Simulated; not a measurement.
Reactions of C$_{2}$H$_{7}$FSn, SMILES `[CH3][SnH2][CH2]F`.

Calculated with an electronic-structure code (gas phase, PBE0-D4/def2-TZVP geometries, no zero-point term in ΔE). CCSD(T)/CBS is the MP2 limit (def2-TZVPP, def2-QZVPP) plus CCSD(T) − MP2 in def2-TZVPP, frozen cores. This one scheme is used for every species, atoms too. For atomizations the MP2-based limit and the directly extrapolated one differ by several kJ/mol either way, and by 10 to 25 for some Ge, Se and Sn compounds, so smaller differences from it don't rank the levels. Double bonds are as drawn, so ΔE can hold a change between cis and trans. Functionals use def2-TZVPP. No spin–orbit coupling; open shells (•) take unrestricted orbitals. Spin–orbit coupling would lower the free atoms: a little for C, F; strongly for Sn. def2 core potentials past Kr. For Se, Sn outer-core shells are correlated without core-valence functions, so the limit isn't a true one: a few kJ/mol of doubt a bond, and 10 to 20 or more in all where bonds break to atoms. Scalar relativity is left out up to krypton. One conformer a species, not always the lowest.

| reaction | CCSD(T)/CBS(def2) (eV) |
| --- | --- |
| `[CH3][SnH2][CH2]F` + `N/C=C/C=O` → `CN/C=C/C=O` + `F[CH2][SnH3]` | 0.62 |
| `[CH3][SnH2][CH2]F` → `[CH3][SnH2][F]` + `[CH2]` (triplet) | 2.93 |
| `[CH3][SnH2][CH2]F` + `N=CO` → `[CH3][SnH2][O]C=N` + `CF` | -0.61 |
| `[CH3][SnH2][CH2]F` + `C#C` → `C#[C][SnH2][CH3]` + `CF` | ? |
| `[CH3][SnH2][CH2]F` + `C=N` → `C=[N][SnH2][CH3]` + `CF` | -0.33 |
| `[CH3][SnH2][CH2]F` → `F[CH2][SnH3]` + `[CH2]` (triplet) | 4.85 |
| `[CH3][SnH2][CH2]F` + SiH₄ → `F[CH2][SnH2][SiH3]` + CH₄ | ? |
| `[CH3][SnH2][CH2]F` + H₂S → `F[CH2][SnH2][SH]` + CH₄ | -0.86 |
| `[CH3][SnH2][CH2]F` + `[SiH3][SeH]` → `FC[Se][SiH3]` + `[CH3][SnH3]` | 0.13 |
| `[CH3][SnH2][CH2]F` → 2 C• + F• + 7 H• + Sn• | ? |

Problem. Fill in the missing values. (Estimate.)

Solution. The calculation gave: `[CH3][SnH2][CH2]F` + `C#C` → `C#[C][SnH2][CH3]` + `CF`: -0.59 eV; `[CH3][SnH2][CH2]F` + SiH₄ → `F[CH2][SnH2][SiH3]` + CH₄: -0.49 eV; `[CH3][SnH2][CH2]F` → 2 C• + F• + 7 H• + Sn•: +37.56 eV.

Largest T1 diagnostic: 0.016, for `N/C=C/C=O`.

Wall times of runs on species here (3 to 13 atoms): PBE0-D4/def2-TZVPP single point (21 runs), 0.25 to 6.5 s each on 2 to 4 threads; PBE0-D4/def2-TZVP relaxation (21 runs), 0.6 to 72 s each on 2 to 4 threads; CCSD(T)/def2-QZVPP single point (8 runs), 4.8 s to 9.2 min each on 2 threads; MP2/def2-QZVPP single point (13 runs), 4.7 s to 2.5 min each on 2 to 4 threads; CCSD(T)/def2-TZVPP single point (21 runs), 0.3 s to 9.4 min each on 2 to 4 threads; PBE0-D4/def2-TZVP vibrational analysis (17 runs), 1.7 s to 3.6 min each on 2 to 4 threads. They ran on various AMD EPYC, Arm Neoverse and Intel Xeon processors (where recorded). Some hosts were shared with other jobs. The program was a development build.
